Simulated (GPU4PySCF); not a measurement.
Mo(Cp)2(Cl)2 (C10H10Cl2Mo), SMILES [Cl][Mo+2][Cl].c1cc[cH-]c1.c1cc[cH-]c1 (of its parts, which are bonded in the computed structure), neutral, multiplicity 1.

Geometry: B3LYP-D3(BJ)/def2-TZVP. The multiplicity is an assumed one; no other spin state was optimised. The isomer is the one that the SMILES or the coordinates give; other isomers of the formula were not compared. The def2 effective core potentials stand for the cores of Mo; spin–orbit coupling is left out.

Vertical ionisation energy (IE) and electron affinity (EA) in eV. Rows of orbital energies are one-electron estimates. Where ΔSCF, EOM or ADC give a negative EA the extra electron is unbound and the value depends on the basis.

| level | IE | EA |
|---|---|---|
| −ε(HOMO), −ε(LUMO), M06-2X/def2-TZVPD (GPU4PySCF) | [?] | [?] |
| −ε(HOMO), −ε(LUMO), PBE/def2-TZVPD (GPU4PySCF) | 4.35 | 2.52 |

Complete the blanks. (The exact figures need the calculation; the answer reports its results.)


- −ε(HOMO), −ε(LUMO), M06-2X/def2-TZVPD (GPU4PySCF), IE: 6.97
- −ε(HOMO), −ε(LUMO), M06-2X/def2-TZVPD (GPU4PySCF), EA: 0.72
